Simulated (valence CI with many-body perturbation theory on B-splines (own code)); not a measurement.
**Sg⁹²⁺ in brief**

Level of theory: relativistic CI+MBPT: four valence electrons over a frozen Dirac-Fock core [Ne], radial functions for each j: 11 s, 11 p, 9 d, 7 f, 5 g, 2 h, 1 i, with the one-electron correlation potential Σ1, the two-electron term Σ2, the three-electron term Σ3, Breit, model QED; selected CI, second order for the rest (own B-spline code, finite nucleus).

No measured spectrum was set against this ion. As an estimate, large intervals hold to a few tenths of a per cent, small ones and those within an open d or f shell to about a per cent.

Levels are named by their leading jj configuration (3d3/2^4 stands for four electrons in 3d with j = 3/2), which in mixed levels can hold well under half, so a name can repeat and another be missing.

Rates and lifetimes use the calculated energies. Strong lines usually hold to 10 to 20 %, long lifetimes can be off by a factor of two.

Task: What is the ground level?

Result: (3s^2 3p1/2^2) J=0, composition 67 % 3s²3p² ³P + 33 % 3s²3p² ¹S.

Task: How well does LS coupling describe the low levels?

Result: Among the lowest 20 levels the leading LS term, summed over configurations, holds 58 % on average. For single configurations the figures are 53 % in LS and 91 % in jj coupling. Terms mix most in the J = 2 level at 244.35 Ry, where the leading one holds 26 %.

Task: What are the static dipole polarisabilities of the lowest levels?

Result: (3s^2 3p1/2^2) J=0 0.000222 bohr³, of which the core gives 8.11e-06.

Task: What is the ionisation energy?

Result: 16590 eV; NIST lists 16600 ± 400 eV (theoretical).

Task: Where does the other parity begin?

Result: At (3s 3p1/2^2 3p3/2) J=2, 183.37 Ry.

Cost: the run behind this took 3.4 min of wall time on one thread of Arm Neoverse V1. The host was shared, so the time is rough.
